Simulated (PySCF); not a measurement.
Work out the structure from these simulated measurements.

Elements present: C, H, N and Si. Monoisotopic mass: 153.0430 u.

* Dipole: 1.30 D [B3LYP/def2-SVPD]
* Valence photoelectron: vertical ionisation energy: 8.54 eV [ΔSCF B3LYP/def2-SVPD]
* NMR, other nuclei: isotropic shieldings of nuclei other than C and H, by class: 255 (1 N), 379 (1 Si), 456 (1 Si) ppm [GIAO PBE0/pcSseg-1]
* UV, first state: lowest singlet excitation: 5.15 eV (241 nm, f = 0.002) [TDDFT B3LYP/def2-SVPD]
* 13C NMR: chemical shifts (computed TMS as zero) by class: 140.4 (2 C), 139.8 (1 C), 135.9 (1 C), 133.5 (2 C) ppm [GIAO PBE0/pcSseg-1]
* 1H NMR: chemical shifts (computed TMS as zero) by class: 7.95 (2 H), 7.49 (2 H), 7.49 (1 H), 5.62 (1 H), 3.40 (3 H), 0.34 (2 H) ppm [GIAO PBE0/pcSseg-1]
* Polarisability: 137.1 au [B3LYP/def2-SVPD]
* Rotational structure: rotational constants A, B, C: 2.099, 0.659, 0.610 GHz [PBE0-D3(BJ)/def2-SVP]
* UV, strongest line: among the 10 lowest singlet transitions: S2 at 5.31 eV (234 nm, f = 0.135) [TDDFT B3LYP/def2-SVPD]

Gas-phase values; electronic properties from PySCF, density fitting. Levels stand in brackets. One conformer (not necessarily the lowest) at the PBE0-D3(BJ)/def2-SVP geometry, without solvent, vibrations or thermal averaging. NMR classes are plain means over equivalent atoms (diastereotopic ones count apart unless rotation or inversion swaps them), as if these changed places fast.

Question: Which formula fits the mass and the elements?

Answer: C6H11NSi2 (calculated 153.0430). No other formula that holds each of these elements comes within 0.0003 u with a fitting electron parity and a possible valence count.

Question: Give a SMILES that accounts for the data.

Answer: Numbering: `[NH2:1][Si@@H:2]([SiH3:3])[c:4]1[cH:5][cH:6][cH:7][cH:8][cH:9]1`. Its formula, C6H11NSi2, gives 4 degrees of unsaturation: 1 ring and 3 π bonds in the structure found (Kekulé form). 6 carbons fall into 4 classes; from least to most shielded: aromatic CH carbon [C5/C9] (140.4 ppm, 2 C), substituted aromatic carbon [C4] (139.8 ppm), aromatic CH carbon [C7] (135.9 ppm), aromatic CH carbon [C6/C8] (133.5 ppm, 2 C). Hydrogen classes from least to most shielded: 2 H on the ortho carbons, C5/C9 (7.95 ppm, a mean of values up to 0.5 ppm apart in this geometry), 2 H on the meta carbons, C6/C8 (7.49 ppm), 1 H on the para carbon, C7 (7.49 ppm), 1 H on an SiH silicon, Si2 (5.62 ppm), 3 H on an SiH3 silicon, Si3 (3.40 ppm), 2 H on a silicon-bound nitrogen, N1 (0.34 ppm). The other shieldings belong to: 255 ppm, silicon-bound nitrogen [N1]; 379 ppm, SiH silicon [Si2]; 456 ppm, SiH3 silicon [Si3]. The optimised geometry has point group C1 and is an asymmetric top. Structure: `N[Si@@H]([SiH3])c1ccccc1`. Computed isomers that give other values at the same levels: `c1ccn(C2[SiH2]C[SiH2]2)c1` (13C chemical shifts (computed TMS as zero) by class: 123.7 (2 C), 113.9 (2 C), 37.7 (1 C), -15.0 (1 C) ppm); `[SiH3]N[SiH2]c1ccccc1` (1H chemical shifts (computed TMS as zero) by class: 7.78 (2 H), 7.51 (2 H), 7.50 (1 H), 5.23 (2 H), 4.88 (3 H), -0.50 (1 H) ppm); `[SiH3][SiH2]Nc1ccccc1` (rotational constant A: 2.353 GHz; this holds for the one conformer computed). The assignments are read from this structure; whether some other isomer fits the data as well wasn't checked. The mirror image fits equally.

The values belong to the conformer `[NH2:1][Si@@H:2]([SiH3:3])[c:4]1[cH:5][cH:6][cH:7][cH:8][cH:9]1`: N1–Si2–C4–C5 -31°, H–N1–Si2–Si3 43°, H–N1–Si2–Si3 -177°.

Wall times with 20 atoms in the input: PBE0/pcSseg-1 NMR shielding (3 runs), 27 to 55 s each; TDDFT B3LYP/def2-SVPD, 3.1 min; PBE0-D3(BJ)/def2-SVP geometry optimisation (2 runs), 3.5 to 3.8 min each. They ran on one thread of various AMD EPYC and Arm Neoverse processors (where recorded). The times give a sense of scale, and aren't a controlled comparison. Some hosts were shared with other jobs, which can slow a run.
